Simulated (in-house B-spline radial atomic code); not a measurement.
**Response and correlation of At81+**

Closed shell [He] 2s2. Computed with a B-spline radial code for spherical atoms: Dirac-Hartree-Fock, relativistic RPA (time-dependent Dirac-Hartree-Fock) for the response and second-order many-body perturbation theory for correlation, no-pair Dirac-Coulomb Hamiltonian, finite nucleus.

Command:
```bash
python run_mb.py task.json out
```
Settings (nuclear radius in fm, box in bohr, cutoff in hartree):
```
basis_form          2
Z                   85
core_configuration  [He] 2s2
rms_radius          5.53912
mass_number         210
speed_of_light      137.036
box_radius          1.325
lmax                7
intervals           54
virtual_cutoff      180625.0
```

Cost of the run: 0.2 s on 1 thread of Arm Neoverse V1, on a shared host.

| multipole (bohr³, bohr⁵, bohr⁷) | uncoupled | coupled RPA |
| --- | --- | --- |
| dipole | 7.6449e-05 | 0.00011894 |
| quadrupole | 4.3685e-08 | ? |
| octupole | 2.6695e-10 | 2.6934e-10 |

Task: What is the coupled quadrupole polarisability?

Result: 4.4253e-08 atomic units, +1 % against the uncoupled value.

Task: Which subshells carry the dipole polarisability?

Result: 2s1/2 100.0 %, 1s1/2 0.0 %.

Task: What does the dipole shielding factor come to?

Result: The dipole shielding factor is 0.047, against the exact N/Z = 4/85 = 0.047 of the non-relativistic theorem.

Dipole polarisability at imaginary frequency:

| u (Eh) | α(iu) (bohr³) |
| --- | --- |
| 0 | 0.0001189 |
| 37.1 | 3.108e-05 |
| 111 | 1.654e-05 |
| 223 | 7.937e-06 |
| 371 | 4.301e-06 |
| 743 | 1.831e-06 |
| 1490 | 7.02e-07 |
| 3710 | 1.735e-07 |

Task: What dispersion coefficients follow for two such ions (the dispersion part alone)?

Result: C6 = (3/π)∫α(iu)²du = 2.031e-07 hartree·bohr⁶ and C8 = 1.386e-09 hartree·bohr⁸.

Lowest J = 1 odd-parity excitations:

```csv
energy (eV),oscillator strength,leading channel,weight
250.3,0.00768,2s1/2 → p1/2,0.999
3174.3,0.349,2s1/2 → p3/2,0.999
15398,0.264,2s1/2 → p1/2,1.0
16247,0.304,2s1/2 → p3/2,1.0
20529,0.0603,2s1/2 → p1/2,1.0
20882,0.0892,2s1/2 → p3/2,1.0
22847,0.024,2s1/2 → p1/2,1.0
23026,0.0389,2s1/2 → p3/2,1.0
```

Second-order correlation energy by the highest angular momentum of the excited pair (hartree): s -0.02704, p -0.2583, d -0.01119, f -0.002913, g -0.001079, h -0.0004748, i -0.0002451, k -0.0001392.

Task: What is the second-order correlation energy at the partial-wave limit?

Result: The listed waves sum to -0.3014 hartree; extrapolating the increments as (l + 1/2)⁻⁴ gives -0.30169 hartree, -2.05 eV per electron.
